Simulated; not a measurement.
Valence configurations of neutral actinium (all share [Rn]). All-electron calculation, scalar-relativistic Kohn-Sham, LDA (Slater exchange, Perdew-Wang correlation), spin-polarised, spherical densities, finite nucleus; open shells are filled with parallel spins first (spin-orbit coupling, left out, can overturn this in heavy ions); Fermi nuclear charge, rms radius 5.6697 fm. Program: a radial shooting solver on a logarithmic mesh with Libxc functionals. Energies are relative to 6d1 7s2; eigenvalues in eV for spin up.

6d1 7s2: E (eV) 0.000; moment (Bohr magnetons) 1; e(6d) -2.536; e(7s) -4.221
6d2 7s1: E (eV) 1.064; moment (Bohr magnetons) 3; e(6d) -2.293; e(7s) -4.147
7s2 7p1: E (eV) 1.504; moment (Bohr magnetons) 1; e(7p) -2.123; e(7s) -5.314
5f1 6d1 7s1: E (eV) 3.876; moment (Bohr magnetons) 3; e(5f) -0.192; e(6d) -3.223; e(7s) -5.066
5f0.5 6d2.5: E (eV) 4.248; moment (Bohr magnetons) 3; e(5f) -0.216; e(6d) -3.109
6d1 7s1 7p1: E (eV) 2.304; moment (Bohr magnetons) 3; e(6d) -3.609; e(7p) -2.078; e(7s) -5.190
6d0.5 7s2 7p0.5: E (eV) 0.676; moment (Bohr magnetons) 1; e(6d) -3.242; e(7p) -1.746; e(7s) -4.780

NIST lists [Rn] 6d1 7s2 as the ground configuration; this level of theory agrees among the configurations tried. The energies are those of spherical high-spin densities, not of single terms. No valid solution was reached for [Rn] 5f0.5 6d0.5 7s2; [Rn] 5f0.5 6d1.5 7s1; [Rn] 5f1 7s2.

Timing: 10 timed runs behind this (3 unconverged or failed) lasted 0.24 to 4.1 s of wall time each (median 0.55 s), on one thread (processor not recorded).
